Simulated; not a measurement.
IPb (SMILES [I][Pb+]), charge +1, singlet, geometry from GFN2-xTB (such geometries of metal compounds can be far from the true shape) (core potentials on I, Pb).

The input:
Input:
```yaml
crystal:
  periodic: [false, false, false]
  atoms:
    - {symbol: Pb, position_ang: [-0.00000000, -0.00000000, -1.03909116]}
    - {symbol: I, position_ang: [0.00000000, 0.00000000, 1.60765047]}
basis:
  gaussian:
    orbitals: def2-TZVP
hamiltonian:
  xc: hf
total_charge: 1
```

Question: Estimate the number of basis functions that HF/def2-TZVP returns for this input.

Answer: 100

Question: What total energy does HF/def2-TZVP give?

Answer: -488.3221 Eh
